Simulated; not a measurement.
Reactions of CH$_{5}$BZn (`C[BH][ZnH]`).

Gas-phase electronic energies from the program, PBE0-D4/def2-TZVP geometries. CCSD(T)/CBS adds triple-zeta CCSD(T) − MP2 to the extrapolated MP2 energy (def2 sets, frozen cores). This one scheme is used for every species. DFT in def2-TZVPP. Scalar relativity is left out up to krypton. Each species was taken in one conformer, which may not be the lowest.

```csv
reaction,MP2/CBS(def2) (eV),ωB97X-V (eV),CCSD(T)/CBS(def2) (eV)
`C[BH][ZnH]` + `O[SiH2]F` → `F[SiH2][O][ZnH]` + `BC`,-1.24,-1.17,-1.19
`C[BH][ZnH]` + `[SiH3]S` → `CBS[SiH3]` + `[ZnH2]`,-1.33,-1.27,-1.26
`C[BH][ZnH]` + CH₃OH → `CO[BH][ZnH]` + CH₄,-1.59,-1.57,-1.58
`C[BH][ZnH]` + `C[SiH3]` → `C[SiH2][BH][ZnH]` + CH₄,0.11,0.09,0.06
`C[BH][ZnH]` + `NCF` → `FC[NH][ZnH]` + `BC`,-0.60,-0.51,-0.53
`C[BH][ZnH]` + CH₃OH → `C[O][ZnH]` + `BC`,-0.80,-0.73,-0.73
`C[BH][ZnH]` + ethanol → `CBOCC` + `[ZnH2]`,-1.90,-1.92,-1.88
`C[BH][ZnH]` + acetylene → `C#C[BH][ZnH]` + CH₄,-0.73,-0.71,-0.71
`C[BH][ZnH]` + `CCS` → `CBSCC` + `[ZnH2]`,-1.41,-1.35,-1.34
`C[BH][ZnH]` + silanol → `O[SiH2][BH][ZnH]` + CH₄,0.05,0.00,-0.01
```

Largest T1 diagnostic: 0.017, for `C[O][ZnH]`.

Wall times of runs on species here (3 to 14 atoms): PBE0-D4/def2-TZVPP single point (23 runs), 0.25 to 4.8 s each; PBE0-D4/def2-TZVP vibrational analysis (19 runs), 1.7 s to 5 min each. They ran on 2 to 4 threads of various AMD EPYC, Arm Neoverse and Intel Xeon processors (where recorded). Some hosts were shared, so the times are rough. The program was a development build.
